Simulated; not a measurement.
A set of 12 reactions (group exchange), with CCSD(T)/CBS values in kJ/mol:

```csv
reaction,ΔE
`F[CH](F)[GeH3]` + `C#CC` → `CC#CC(F)F` + GeH₄,-10.5
`C[O][Zn][O]C` + `[SH][GaH2]` → `[CH3][GaH][SH]` + `C[O][Zn][OH]`,-108.6
`[AlH2][SiH2]Cl` + `C=C` → `C=C[SiH2][AlH2]` + HCl,92.5
`[F][Al]([F])[SH]` + `C=N` → `N=[CH][Al]([F])[SH]` + H–F,179.5
`[CH3][Sn]([F])([F])[Cl]` + `C#N` → `[CH3][Sn]([F])([F])[C]#N` + HCl,77.9
`O[Si](O)(F)[SeH]` + `OC=C(Cl)Cl` → `O/C=C(/Cl)[SeH]` + `O[Si](O)(F)Cl`,-54.0
`[BH2][Zn][S][SiH3]` + CH₄ → `[CH3][Zn][S][SiH3]` + BH₃,8.3
`CCC[SiH2]Cl` + `CO/C=C/O` → `O/C=C/[SiH2]Cl` + `CCCOC`,-23.8
`CO[AsH][SiH3]` + `CCCC#N` → `CC[AsH][SiH3]` + `COCC#N`,44.6
`FB(F)[SiH3]` + CH₄ → `CB(F)[SiH3]` + H–F,153.0
`[SiH3][GeH2][GeH2][GeH3]` + `CSCF` → `C[S][GeH2][SiH3]` + `F[CH2][GeH2][GeH3]`,-1.7
`F[CH](F)[GeH3]` + `[Cl][GeH2][Br]` → `[Cl][GeH2][GeH3]` + `FC(F)Br`,64.6
```

Program: an electronic-structure code. Geometries: PBE0-D4/def2-TZVP. ΔE: electronic, gas phase. CCSD(T)/CBS adds triple-zeta CCSD(T) − MP2 to the extrapolated MP2 energy (def2 sets, frozen cores). This one scheme is used for every species. Double bonds are as drawn, so ΔE can hold a change between cis and trans. DFT in def2-TZVPP. B3LYP here is the variant with VWN-RPA as its local correlation; programs differ in this. Elements past krypton have def2 core potentials. For As, Br, Ga, Ge, Se, Sn outer-core shells are correlated without core-valence functions, which leaves a few kJ/mol of doubt a bond. Scalar relativity is left out up to krypton. Each species was taken in one conformer, which may not be the lowest.

(1) Give the mean, mean absolute and largest difference (level minus CCSD(T)/CBS, kJ/mol) for: r2SCAN-D4, B3LYP-D4, ωB97X-V, ωB97M-V, B2PLYP, PBE, r2SCAN, HF/def2-TZVPP, MP2/def2-TZVPP, SCS-MP2/def2-TZVPP, HF/def2-QZVPP, MP2/def2-QZVPP, HF/CBS(def2), CCSD/CBS(def2). (An estimate is asked.)

The largest T1 diagnostic in the set is 0.017, for `C[O][Zn][OH]` (customary mark 0.02).

CCSD(T)/CBS is a level of theory with its own doubt, and the functionals carry their triple-zeta basis error, so these figures describe this set and don't rank the functionals.

## Answers

(1) The calculation gave: 
```json
{"level": "r2SCAN-D4", "mean": "2.4", "mean absolute": "4.7", "largest": "8.9"}
{"level": "B3LYP-D4", "mean": "2.6", "mean absolute": "3.9", "largest": "13.9"}
{"level": "ωB97X-V", "mean": "2.2", "mean absolute": "3.0", "largest": "13.7"}
{"level": "ωB97M-V", "mean": "1.8", "mean absolute": "2.4", "largest": "8.7"}
{"level": "B2PLYP", "mean": "2.1", "mean absolute": "4.1", "largest": "11.7"}
{"level": "PBE", "mean": "1.4", "mean absolute": "6.4", "largest": "12.5"}
{"level": "r2SCAN", "mean": "2.7", "mean absolute": "5.0", "largest": "9.6"}
{"level": "HF/def2-TZVPP", "mean": "6.1", "mean absolute": "13.6", "largest": "26.1"}
{"level": "MP2/def2-TZVPP", "mean": "-2.6", "mean absolute": "3.6", "largest": "-8.4"}
{"level": "SCS-MP2/def2-TZVPP", "mean": "-0.9", "mean absolute": "4.9", "largest": "8.1"}
{"level": "HF/def2-QZVPP", "mean": "6.5", "mean absolute": "14.3", "largest": "27.1"}
{"level": "MP2/def2-QZVPP", "mean": "-1.6", "mean absolute": "2.6", "largest": "-7.8"}
{"level": "HF/CBS(def2)", "mean": "6.6", "mean absolute": "14.4", "largest": "27.6"}
{"level": "CCSD/CBS(def2)", "mean": "0.9", "mean absolute": "1.6", "largest": "4.4"}
```

Wall-clock times of runs on species here (2 to 15 atoms): PBE0-D4/def2-TZVPP single point (44 runs), 0.15 to 11 s each on 2 to 4 threads, plus one NVIDIA H100 GPU for one of the runs; B3LYP-D4/def2-TZVPP single point (44 runs), 0.25 to 14 s each on 2 to 4 threads, plus one NVIDIA H100 GPU for one of the runs; B97M-V/def2-TZVPP single point (38 runs), 0.45 to 28 s each on 2 to 4 threads, plus one NVIDIA H100 GPU for one of the runs; wB97M-V/def2-TZVPP single point (44 runs), 0.55 to 27 s each on 2 to 4 threads, plus one NVIDIA H100 GPU for one of the runs; PBE0-D4/def2-TZVP relaxation (44 runs), 0.65 s to 2.6 min each on 2 to 4 threads, plus one NVIDIA H100 GPU for 5 of the runs; PBE0-D4/def2-TZVP vibrational analysis (37 runs), 1.2 s to 13 min each on 2 to 4 threads, plus one NVIDIA H100 GPU for 2 of the runs. They ran on various AMD EPYC, Arm Neoverse and Intel Xeon processors (where recorded). Some hosts and some GPUs were shared, and the program was a development build.
